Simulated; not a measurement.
Input (B3LYP-D3(BJ)/def2-TZVP):

Input:
```yaml
crystal:
  periodic: [false, false, false]
  atoms:
    - {symbol: F, position_ang: [0.31620451, 1.95607408, 0.26513767]}
    - {symbol: C, position_ang: [-0.10717338, 0.71087408, 0.09284833]}
    - {symbol: C, position_ang: [0.41813544, -0.49801329, -0.05962804]}
    - {symbol: F, position_ang: [1.57550827, -1.09698512, -0.12100724]}
    - {symbol: O, position_ang: [-0.74651601, -1.22183743, -0.17428597]}
    - {symbol: C, position_ang: [-1.46520109, 0.07388495, -0.01331537]}
    - {symbol: H, position_ang: [-2.07808377, 0.04200154, 0.88521221]}
    - {symbol: H, position_ang: [-2.04976905, 0.28042282, -0.90752785]}
basis:
  gaussian:
    orbitals: def2-TZVP
hamiltonian:
  xc: b3lyp
  dispersion: d3bj
phonons: {temperatures: {t_min: 298.15, t_max: 298.15, t_step: 100}}
```

Output:

```
Functional definition: B3LYP
integrals: 0.10 GiB planned
1091 factors; their error is unknown
mean field: 0.96 GiB planned
mean field evaluation 1: about -10621.5423 eV, gradient 4.9e1 eV
mean field evaluation 2: about -10619.8837 eV, gradient 5.7e1 eV
mean field evaluation 4: about -10625.9358 eV, gradient 3.3e0 eV
mean field evaluation 8: about -10625.9517 eV, gradient 1.6e-1 eV
mean field evaluation 16: about -10625.9623 eV, gradient 9.1e-3 eV
mean field -10625.96230479 eV, -390.4969121653 hartree, gradient 2.6e-5 eV, S^2 0.000000; 0 other end points of the search recorded, 0 dependent functions left out
the calculation of the forces begins
reference -10625.96251704 eV, -390.4969199652 hartree; 23, 23 occupied and 175, 175 virtual orbitals, 1091 factors
these checks for a lower state are left out or cut short: stability, starts, cluster_reference, orbital_swaps, neighbouring_geometries, increment
integrals: 0.10 GiB planned
1091 factors; their error is unknown
mean field: 0.96 GiB planned
mean field -10625.96221800 eV, -390.4969089755 hartree, gradient 2.4e-6 eV, S^2 0.000000; 0 other end points of the search recorded, 0 dependent functions left out
the calculation of the forces begins
reference -10625.96243019 eV, -390.4969167736 hartree; 23, 23 occupied and 175, 175 virtual orbitals, 1091 factors
these checks for a lower state are left out or cut short: stability, starts, cluster_reference, orbital_swaps, neighbouring_geometries, increment
integrals: 0.10 GiB planned
1091 factors; their error is unknown
mean field: 0.96 GiB planned
mean field evaluation 32: about -10625.9532 eV, gradient 3.4e-4 eV
mean field -10625.96214667 eV, -390.4969063543 hartree, gradient 2.4e-6 eV, S^2 0.000000; 0 other end points of the search recorded, 0 dependent functions left out
the calculation of the forces begins
reference -10625.96235897 eV, -390.4969141561 hartree; 23, 23 occupied and 175, 175 virtual orbitals, 1091 factors
these checks for a lower state are left out or cut short: stability, starts, cluster_reference, orbital_swaps, neighbouring_geometries, increment
integrals: 0.10 GiB planned
1091 factors; their error is unknown
mean field: 0.96 GiB planned
mean field -10625.96230112 eV, -390.4969120302 hartree, gradient 2.4e-6 eV, S^2 0.000000; 0 other end points of the search recorded, 0 dependent functions left out
the calculation of the forces begins
reference -10625.96251336 eV, -390.4969198299 hartree; 23, 23 occupied and 175, 175 virtual orbitals, 1091 factors
these checks for a lower state are left out or cut short: stability, starts, cluster_reference, orbital_swaps, neighbouring_geometries, increment
integrals: 0.10 GiB planned
1091 factors; their error is unknown
mean field: 0.96 GiB planned
mean field -10625.96228024 eV, -390.4969112631 hartree, gradient 2.4e-6 eV, S^2 0.000000; 0 other end points of the search recorded, 0 dependent functions left out
the calculation of the forces begins
reference -10625.96249250 eV, -390.4969190632 hartree; 23, 23 occupied and 175, 175 virtual orbitals, 1091 factors
these checks for a lower state are left out or cut short: stability, starts, cluster_reference, orbital_swaps, neighbouring_geometries, increment
integrals: 0.10 GiB planned
1091 factors; their error is unknown
mean field: 0.96 GiB planned
mean field -10625.96199982 eV, -390.4969009577 hartree, gradient 2.4e-6 eV, S^2 0.000000; 0 other end points of the search recorded, 0 dependent functions left out
the calculation of the forces begins
reference -10625.96221219 eV, -390.4969087619 hartree; 23, 23 occupied and 175, 175 virtual orbitals, 1091 factors
these checks for a lower state are left out or cut short: stability, starts, cluster_reference, orbital_swaps, neighbouring_geometries, increment
integrals: 0.10 GiB planned
[...]
reference -10625.96243420 eV, -390.4969169209 hartree; 23, 23 occupied and 175, 175 virtual orbitals, 1091 factors
these checks for a lower state are left out or cut short: stability, starts, cluster_reference, orbital_swaps, neighbouring_geometries, increment
integrals: 0.10 GiB planned
1091 factors; their error is unknown
mean field: 0.96 GiB planned
mean field -10625.96218006 eV, -390.4969075815 hartree, gradient 2.4e-6 eV, S^2 0.000000; 0 other end points of the search recorded, 0 dependent functions left out
the calculation of the forces begins
reference -10625.96239233 eV, -390.4969153820 hartree; 23, 23 occupied and 175, 175 virtual orbitals, 1091 factors
these checks for a lower state are left out or cut short: stability, starts, cluster_reference, orbital_swaps, neighbouring_geometries, increment
integrals: 0.10 GiB planned
1091 factors; their error is unknown
mean field: 0.96 GiB planned
mean field -10625.96217886 eV, -390.4969075371 hartree, gradient 2.4e-6 eV, S^2 0.000000; 0 other end points of the search recorded, 0 dependent functions left out
the calculation of the forces begins
reference -10625.96239109 eV, -390.4969153364 hartree; 23, 23 occupied and 175, 175 virtual orbitals, 1091 factors
these checks for a lower state are left out or cut short: stability, starts, cluster_reference, orbital_swaps, neighbouring_geometries, increment
integrals: 0.10 GiB planned
1091 factors; their error is unknown
mean field: 0.96 GiB planned
mean field evaluation 160: about -10625.9534 eV, gradient 3.6e-4 eV
mean field -10625.96224680 eV, -390.4969100341 hartree, gradient 2.4e-6 eV, S^2 0.000000; 0 other end points of the search recorded, 0 dependent functions left out
the calculation of the forces begins
reference -10625.96245904 eV, -390.4969178337 hartree; 23, 23 occupied and 175, 175 virtual orbitals, 1091 factors
these checks for a lower state are left out or cut short: stability, starts, cluster_reference, orbital_swaps, neighbouring_geometries, increment
integrals: 0.10 GiB planned
1091 factors; their error is unknown
mean field: 0.96 GiB planned
mean field -10625.96224248 eV, -390.4969098753 hartree, gradient 2.4e-6 eV, S^2 0.000000; 0 other end points of the search recorded, 0 dependent functions left out
the calculation of the forces begins
reference -10625.96245474 eV, -390.4969176756 hartree; 23, 23 occupied and 175, 175 virtual orbitals, 1091 factors
these checks for a lower state are left out or cut short: stability, starts, cluster_reference, orbital_swaps, neighbouring_geometries, increment
integrals: 0.10 GiB planned
1091 factors; their error is unknown
mean field: 0.96 GiB planned
mean field -10625.96218935 eV, -390.4969079229 hartree, gradient 2.4e-6 eV, S^2 0.000000; 0 other end points of the search recorded, 0 dependent functions left out
the calculation of the forces begins
reference -10625.96240155 eV, -390.4969157209 hartree; 23, 23 occupied and 175, 175 virtual orbitals, 1091 factors
these checks for a lower state are left out or cut short: stability, starts, cluster_reference, orbital_swaps, neighbouring_geometries, increment
integrals: 0.10 GiB planned
1091 factors; their error is unknown
mean field: 0.96 GiB planned
mean field -10625.96225645 eV, -390.4969103885 hartree, gradient 2.4e-6 eV, S^2 0.000000; 0 other end points of the search recorded, 0 dependent functions left out
the calculation of the forces begins
reference -10625.96246875 eV, -390.4969181904 hartree; 23, 23 occupied and 175, 175 virtual orbitals, 1091 factors
these checks for a lower state are left out or cut short: stability, starts, cluster_reference, orbital_swaps, neighbouring_geometries, increment
integrals: 0.10 GiB planned
1091 factors; their error is unknown
mean field: 0.96 GiB planned
mean field evaluation 192: about -10625.9622 eV, gradient 2.7e-4 eV
mean field -10625.96218507 eV, -390.4969077656 hartree, gradient 2.4e-6 eV, S^2 0.000000; 0 other end points of the search recorded, 0 dependent functions left out
the calculation of the forces begins
reference -10625.96239741 eV, -390.4969155689 hartree; 23, 23 occupied and 175, 175 virtual orbitals, 1091 factors
these checks for a lower state are left out or cut short: stability, starts, cluster_reference, orbital_swaps, neighbouring_geometries, increment
integrals: 0.10 GiB planned
1091 factors; their error is unknown
mean field: 0.96 GiB planned
mean field -10625.96205511 eV, -390.4969029893 hartree, gradient 2.4e-6 eV, S^2 0.000000; 0 other end points of the search recorded, 0 dependent functions left out
the calculation of the forces begins
reference -10625.96226727 eV, -390.4969107861 hartree; 23, 23 occupied and 175, 175 virtual orbitals, 1091 factors
these checks for a lower state are left out or cut short: stability, starts, cluster_reference, orbital_swaps, neighbouring_geometries, increment
integrals: 0.10 GiB planned
1091 factors; their error is unknown
mean field: 0.96 GiB planned
mean field -10625.96224059 eV, -390.4969098056 hartree, gradient 2.4e-6 eV, S^2 0.000000; 0 other end points of the search recorded, 0 dependent functions left out
the calculation of the forces begins
reference -10625.96245277 eV, -390.4969176034 hartree; 23, 23 occupied and 175, 175 virtual orbitals, 1091 factors
these checks for a lower state are left out or cut short: stability, starts, cluster_reference, orbital_swaps, neighbouring_geometries, increment
integrals: 0.10 GiB planned
1091 factors; their error is unknown
mean field: 0.96 GiB planned
mean field -10625.96228263 eV, -390.4969113507 hartree, gradient 2.4e-6 eV, S^2 0.000000; 0 other end points of the search recorded, 0 dependent functions left out
the calculation of the forces begins
reference -10625.96249494 eV, -390.4969191528 hartree; 23, 23 occupied and 175, 175 virtual orbitals, 1091 factors
these checks for a lower state are left out or cut short: stability, starts, cluster_reference, orbital_swaps, neighbouring_geometries, increment
integrals: 0.10 GiB planned
1091 factors; their error is unknown
mean field: 0.96 GiB planned
mean field -10625.96228925 eV, -390.4969115941 hartree, gradient 2.4e-6 eV, S^2 0.000000; 0 other end points of the search recorded, 0 dependent functions left out
the calculation of the forces begins
reference -10625.96250150 eV, -390.4969193941 hartree; 23, 23 occupied and 175, 175 virtual orbitals, 1091 factors
these checks for a lower state are left out or cut short: stability, starts, cluster_reference, orbital_swaps, neighbouring_geometries, increment
integrals: 0.10 GiB planned
1091 factors; their error is unknown
mean field: 0.96 GiB planned
mean field evaluation 224: about -10625.9530 eV, gradient 5.4e-1 eV
mean field -10625.96229158 eV, -390.4969116796 hartree, gradient 2.4e-6 eV, S^2 0.000000; 0 other end points of the search recorded, 0 dependent functions left out
the calculation of the forces begins
reference -10625.96250383 eV, -390.4969194796 hartree; 23, 23 occupied and 175, 175 virtual orbitals, 1091 factors
these checks for a lower state are left out or cut short: stability, starts, cluster_reference, orbital_swaps, neighbouring_geometries, increment
integrals: 0.10 GiB planned
1091 factors; their error is unknown
mean field: 0.96 GiB planned
mean field -10625.96223646 eV, -390.4969096541 hartree, gradient 2.4e-6 eV, S^2 0.000000; 0 other end points of the search recorded, 0 dependent functions left out
the calculation of the forces begins
reference -10625.96244878 eV, -390.4969174567 hartree; 23, 23 occupied and 175, 175 virtual orbitals, 1091 factors
these checks for a lower state are left out or cut short: stability, starts, cluster_reference, orbital_swaps, neighbouring_geometries, increment
integrals: 0.10 GiB planned
1091 factors; their error is unknown
mean field: 0.96 GiB planned
mean field -10625.96221954 eV, -390.4969090322 hartree, gradient 2.4e-6 eV, S^2 0.000000; 0 other end points of the search recorded, 0 dependent functions left out
the calculation of the forces begins
reference -10625.96243171 eV, -390.4969168295 hartree; 23, 23 occupied and 175, 175 virtual orbitals, 1091 factors
Total energy: -10626.18628059 eV, -390.5051431239 hartree
Atom 0 at     0.316205     1.956074     0.265138 Å, force    -0.000334    -0.000114    -0.000020 eV/Å
Atom 1 at    -0.107173     0.710874     0.092848 Å, force     0.000749     0.000649     0.000098 eV/Å
Atom 2 at     0.418135    -0.498013    -0.059628 Å, force    -0.000338    -0.000502    -0.000072 eV/Å
Atom 3 at     1.575508    -1.096985    -0.121007 Å, force     0.000239     0.000034     0.000008 eV/Å
Atom 4 at    -0.746516    -1.221837    -0.174286 Å, force     0.000159    -0.000346    -0.000043 eV/Å
Atom 5 at    -1.465201     0.073885    -0.013315 Å, force    -0.000141     0.000172     0.000021 eV/Å
Atom 6 at    -2.078084     0.042002     0.885212 Å, force    -0.000167     0.000049     0.000038 eV/Å
Atom 7 at    -2.049769     0.280423    -0.907528 Å, force    -0.000166     0.000057    -0.000029 eV/Å
Dipole moment:    -0.328689     0.132549     0.012437 e Å
Vibrations: 258.43 280.52 309.08 483.42 600.51 714.62 758.97 870.97 1018.26 1099.87 1103.87 1206.31 1300.98 1376.41 1495.92 1864.64 3085.42 3149.82 cm⁻¹, zero-point energy 1.300471 eV
```
